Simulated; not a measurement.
A nudged elastic band was laid between two geometries of CH8GeN2 (12 atoms, charge 0, multiplicity 1).

Method: RKS CAM-B3LYP-D4/def2-SVP.

```yaml
movable_images: 7
climbing_image: yes
spring: 5.0 eV/Å²
optimiser: quadratic models (default)
start_path: IDPP
force_threshold: 0.05 eV/Å
iteration_limit: 52
end_points: relaxed
```

Initial state:

```xyz
12
Properties=species:S:1:pos:R:3
C -0.752 1.307 -0.728
Ge 0.404 -0.164 -0.212
N 1.311 0.254 1.319
N -0.706 -1.599 0.086
H -1.307 1.075 -1.649
H -1.479 1.514 0.071
H -0.153 2.212 -0.900
H 1.506 -0.417 -1.265
H 2.201 -0.215 1.455
H 0.770 0.204 2.179
H -1.457 -1.733 -0.586
H -0.259 -2.494 0.266
```

Final state:

```xyz
12
Properties=species:S:1:pos:R:3
C -0.430 1.535 -0.517
Ge 0.258 -0.268 -0.308
N 1.136 -0.292 1.306
N -1.120 -1.469 -0.289
H -1.000 1.613 -1.453
H -1.097 1.783 0.321
H 0.385 2.273 -0.541
H 1.130 -0.687 -1.515
H 1.721 0.514 1.510
H 1.651 -1.139 1.533
H -0.894 -2.414 -0.583
H -1.662 -1.504 0.570
```

(1) What changes between the two ends?

(2) Give the energies along the band, and the barrier.

(3) What is the geometry of the highest image?

(4) What are the harmonic wavenumbers there?

Results:

(1) No bond is made or broken. The dihedral H8–Ge2–N4–H11 goes from -81 to 34°. The two ends are copies of one structure, up to a mirror image or an exchange of like atoms.

(2) The forces met the threshold. The highest image is number 4 of 0 to 8, 9.4 kJ/mol above the ends, which have the same energy within 2 meV. A vibrational analysis at the climbing image gives one clearly imaginary mode, 166i cm⁻¹: a first-order saddle point.

| image | path coordinate (Å) | energy (kJ/mol) | dihedral H8–Ge2–N4–H11 (°) |
| --- | --- | --- | --- |
| 0 | 0.00 | 0.0 | -81 |
| 1 | 0.54 | 1.3 | -87 |
| 2 | 1.08 | 4.1 | -88 |
| 3 | 1.61 | 7.6 | -77 |
| 4 | 2.15 | 9.4 | -60 |
| 5 | 2.69 | 7.6 | -40 |
| 6 | 3.23 | 4.0 | -17 |
| 7 | 3.78 | 1.2 | 9 |
| 8 | 4.32 | 0.0 | 34 |

(3) 
```xyz
12
Properties=species:S:1:pos:R:3:forces:R:3
C -0.514 1.446 -0.663 -0.01 0.00 0.01
Ge 0.292 -0.257 -0.205 -0.02 0.04 -0.01
N 1.141 -0.077 1.412 0.02 -0.02 -0.01
N -1.053 -1.470 0.093 0.02 -0.02 -0.01
H -1.086 1.373 -1.600 0.00 0.00 0.00
H -1.194 1.751 0.145 0.00 0.00 0.00
H 0.253 2.223 -0.794 0.00 0.00 0.00
H 1.258 -0.705 -1.340 0.00 -0.01 0.02
H 1.890 0.611 1.422 0.00 -0.01 0.00
H 1.499 -0.940 1.814 0.00 0.02 0.00
H -1.655 -1.639 -0.709 0.01 0.00 0.01
H -0.754 -2.371 0.459 -0.01 0.01 -0.01
```

(4) 166i, 102, 131, 184, 225, 267, 496, 541, 619, 689, 697, 709, 746, 785, 867, 882, 919, 1273, 1442, 1443, 1551, 1569, 2059, 3065, 3160, 3175, 3557, 3557, 3644, 3645 cm⁻¹.

Time of the run: 4.1 min on 2 threads of Arm Neoverse V1, on a shared host, peak memory 0.34 GiB.
